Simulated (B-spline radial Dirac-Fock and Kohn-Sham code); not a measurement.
## X-ray scattering factor of Fm³⁺

System: Fm³⁺, [Rn] 5f10 7s1 (not the ground configuration).

Model: relativistic Hartree-Fock (Dirac-Fock) wave functions, averaged over the configuration. Program: an atomic code on a B-spline grid. f₀ is the Fourier transform of the spherical electron density, S the Waller-Hartree incoherent function, and s = sin θ/λ.

| s (Å⁻¹) | f₀ | S |
| --- | --- | --- |
| 0 | 97.000 | 0.000 |
| 0.05 | 96.023 | 1.117 |
| 0.1 | 93.335 | 3.792 |
| 0.15 | 89.497 | 6.945 |
| 0.2 | 85.064 | 10.045 |
| 0.25 | 80.434 | 12.942 |
| 0.3 | 75.861 | 15.650 |
| 0.35 | 71.507 | 18.235 |
| 0.4 | 67.465 | 20.721 |
| 0.45 | 63.774 | 23.084 |
| 0.5 | 60.431 | 25.308 |
| 0.6 | 54.669 | 29.402 |
| 0.7 | 49.884 | 33.171 |
| 0.8 | 45.828 | 36.678 |
| 0.9 | 42.331 | 39.929 |
| 1 | 39.277 | 42.952 |
| 1.1 | 36.573 | 45.768 |
| 1.2 | 34.143 | 48.373 |
| 1.4 | 29.881 | 52.884 |
| 1.6 | 26.206 | 56.522 |
| 1.8 | 23.039 | 59.549 |
| 2 | 20.385 | 62.216 |
| 2.5 | 15.881 | 68.037 |
| 3 | 13.448 | 72.944 |
| 3.5 | 11.773 | 76.866 |
| 4 | 10.244 | 79.865 |
| 5 | 7.571 | 84.032 |
| 6 | 5.882 | 86.886 |

f₀ starts at the number of electrons, 97, and has fallen to half at s ≈ 0.73 Å⁻¹. The sum of ⟨r²⟩ over the electrons is 54.30 bohr².

Values without a named source are computed, but for edge energies of neutral atoms, which are taken from tables.
